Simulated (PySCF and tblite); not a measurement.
Values are calculated unless marked as measured or tabulated.
C6H12O, numbered as in [CH3:1][C@H:2]1[CH2:3][CH2:4][CH2:5][O:6][CH2:7]1.

Conformers came from 90 starts (ETKDG and KDG, MMFF94s, GFN2-xTB); geometries are PBE0-D3(BJ)/def2-SVP. Free energies are PBE0-D3(BJ)/def2-TZVP single points with GFN2-xTB rigid-rotor and vibrational terms (modes under about 100 cm⁻¹ blended into free rotors). Symmetry numbers and mirror images are counted. Conformers within 4 kcal/mol (GFN2-xTB free energy) were kept, 7 at most. Of two unlike H on one atom, a is the less shielded (PBE0/pcSseg-1). Codes: tblite and PySCF.

An NOE distance is ⟨r⁻⁶⟩^(−1/6) over all pairs of like atoms and, for the average, over conformers.

The 6-ring runs over atoms 2–3–4–5–6–7.

```
conformer                                       shape  weight %
        1  6-ring chair (all substituents equatorial)      92.7
        2                     6-ring chair (C1 axial)       7.3
```

**Question.** Which H–H contacts under 3.5 Å would NOEs report (pairs on one atom left out) at 298.15 K?

**Answer.** 
```json
{"pair": "H2 ··· H7a", "in 1 (Å)": "2.46", "in 2 (Å)": "2.41", "average (Å)": "2.45"}
{"pair": "H5b ··· H7b", "in 1 (Å)": "2.42", "in 2 (Å)": "4.03", "average (Å)": "2.45"}
{"pair": "H4a ··· H5a", "in 1 (Å)": "2.46", "in 2 (Å)": "2.46", "average (Å)": "2.46"}
{"pair": "H2 ··· H3a", "in 1 (Å)": "2.48", "in 2 (Å)": "2.39", "average (Å)": "2.47"}
{"pair": "H4b ··· H5b", "in 1 (Å)": "2.47", "in 2 (Å)": "2.46", "average (Å)": "2.47"}
{"pair": "H3b ··· H4b", "in 1 (Å)": "2.48", "in 2 (Å)": "2.48", "average (Å)": "2.48"}
{"pair": "H3a ··· H4a", "in 1 (Å)": "2.49", "in 2 (Å)": "2.45", "average (Å)": "2.48"}
{"pair": "H4b ··· H5a", "in 1 (Å)": "2.54", "in 2 (Å)": "3.07", "average (Å)": "2.56"}
{"pair": "H3a ··· H4b", "in 1 (Å)": "2.56", "in 2 (Å)": "3.07", "average (Å)": "2.58"}
{"pair": "H1 ··· H2", "in 1 (Å)": "2.62", "in 2 (Å)": "2.61", "average (Å)": "2.62"}
{"pair": "H2 ··· H4a", "in 1 (Å)": "2.62", "in 2 (Å)": "4.29", "average (Å)": "2.65"}
{"pair": "H3b ··· H7b", "in 1 (Å)": "2.62", "in 2 (Å)": "4.32", "average (Å)": "2.65"}
{"pair": "H3b ··· H5b", "in 1 (Å)": "2.64", "in 2 (Å)": "4.32", "average (Å)": "2.67"}
{"pair": "H1 ··· H3b", "in 1 (Å)": "2.89", "in 2 (Å)": "2.87", "average (Å)": "2.89"}
{"pair": "H1 ··· H7b", "in 1 (Å)": "2.89", "in 2 (Å)": "2.87", "average (Å)": "2.89"}
{"pair": "H1 ··· H7a", "in 1 (Å)": "2.94", "in 2 (Å)": "3.91", "average (Å)": "2.97"}
{"pair": "H2 ··· H7b", "in 1 (Å)": "3.05", "in 2 (Å)": "2.53", "average (Å)": "2.98"}
{"pair": "H2 ··· H3b", "in 1 (Å)": "3.06", "in 2 (Å)": "2.55", "average (Å)": "2.99"}
{"pair": "H1 ··· H3a", "in 1 (Å)": "2.96", "in 2 (Å)": "3.93", "average (Å)": "3.00"}
{"pair": "H3b ··· H4a", "in 1 (Å)": "3.07", "in 2 (Å)": "2.56", "average (Å)": "3.00"}
{"pair": "H4a ··· H5b", "in 1 (Å)": "3.07", "in 2 (Å)": "2.54", "average (Å)": "3.00"}
{"pair": "H5a ··· H7a", "in 1 (Å)": "4.03", "in 2 (Å)": "2.39", "average (Å)": "3.43"}
```

Longer pairs under the limit may be missing.

Time and hardware: the run behind this (19 atoms in its input) took 6.5 min of wall time on one thread of AMD EPYC 7571. The host was shared with other jobs.
